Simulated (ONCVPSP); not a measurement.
# Np (Z = 93) ONCV: all-electron and pseudo phase curves

Np, optimised norm-conserving Vanderbilt (ONCV), made with ONCVPSP 4.0.1 (PBE, scalar-relativistic). Core [Xe] 4f14 5d10, reference 5f4 6s2 6p6 (charge +3). Waves: 6s: rc 2.15 bohr, ncon 5, nbas 8, qcut 4.6 1/bohr, 2 projectors, debl 0.7 Ha; 6p: rc 2.05 bohr, ncon 4, nbas 8, qcut 4.1 1/bohr, 3 projectors, debl 0.7 Ha; d scattering state at 0.34 Ha: rc 2.15 bohr, ncon 4, nbas 8, qcut 4.2 1/bohr, 2 projectors, debl 1.7 Ha; 5f: rc 1.10 bohr, ncon 3, nbas 7, qcut 9 1/bohr, 2 projectors, debl 2.8 Ha. Local part: polynomial inside 0.85 bohr (lpopt 3, dvloc0 1 Ha). Core correction: Teter function, fcfact 5.5, rcfact 1.3.

In the s channel the program set the typed energies aside and used -2.681, 0.050 Ha. In the p channel the program set the typed energies aside and used -1.715, 0.250, 0.950 Ha. In the d channel the program set the typed energies aside and used 0.050, 1.750 Ha.

The phase is arctan(r·R′/R) of the radial function R(r), unwrapped; energies in Ha, scanned from -4 to 5 Ha. A pole is an energy at which the radial function vanishes at the test radius. The pseudo phase is shifted by a multiple of π to meet the all-electron one at the reference energy, and phase errors are pseudo minus all-electron; the curves can meet again beyond the range given. Levels narrower than the energy grid can be missing from the lists of poles. Where the grid stepped over a known ghost or core level, its pole and its step of π were put in at the level’s energy.

Task: For each channel, where are the poles, and over which energies does the pseudopotential scatter like the atom?

Result:

```tsv
channel	radius (bohr)	reference energy (Ha)	poles, all-electron	poles, pseudo	unbroken range about the reference energy with phases within 0.05 rad	phase error 1 Ha above the reference energy (rad)
s	2.19	-2.68	-2.33, 3.70	-2.33, 3.52	below 4.4	-0.000
p	2.08	-1.71	-0.68	-2.49, -0.68	above -2.5	-0.000
d	2.19	0.05	0.95	-0.47, 0.95	above -0.4	+0.000
f	1.12	-0.99	3.63	3.63	the whole range	-0.000
```

Note: ghosts flagged at negative energy: s at -379.3 eV, p at -67.8 eV, d at -12.8 eV (the flag in d may be a real empty level of the ion); GHOST(+) flags only above 600 eV. A true bound ghost makes a file unfit for plane-wave use.

Phases in the s channel:

```csv
E (Ha),all-electron,pseudo
-3.98,1.200,1.200
-3.74,1.127,1.127
-3.50,0.992,0.991
-3.26,0.648,0.647
-3.02,-0.385,-0.385
-2.78,-1.199,-1.199
-2.54,-1.461,-1.461
-2.30,-1.581,-1.581
-2.06,-1.656,-1.656
-1.82,-1.714,-1.714
-1.58,-1.767,-1.767
-1.34,-1.822,-1.822
-1.10,-1.885,-1.885
-0.86,-1.967,-1.967
-0.62,-2.084,-2.084
-0.38,-2.268,-2.268
-0.14,-2.587,-2.587
0.10,-3.108,-3.108
0.34,-3.665,-3.665
0.58,-4.029,-4.030
0.82,-4.236,-4.237
1.06,-4.361,-4.362
1.30,-4.443,-4.444
1.54,-4.501,-4.503
1.78,-4.545,-4.546
2.02,-4.579,-4.581
2.26,-4.606,-4.609
2.50,-4.630,-4.633
2.74,-4.649,-4.654
2.98,-4.667,-4.673
3.22,-4.683,-4.691
3.46,-4.698,-4.708
3.70,-4.712,-4.726
3.94,-4.726,-4.746
4.18,-4.739,-4.769
4.42,-4.753,-4.801
4.66,-4.767,-4.856
4.90,-4.782,-5.015
```

The phases are scanned on a grid, which can step over a narrow ghost, so a range of agreement may be shorter than given.

Time and hardware: the ONCVPSP run behind this took 5.2 s of wall time on one thread (processor not recorded).
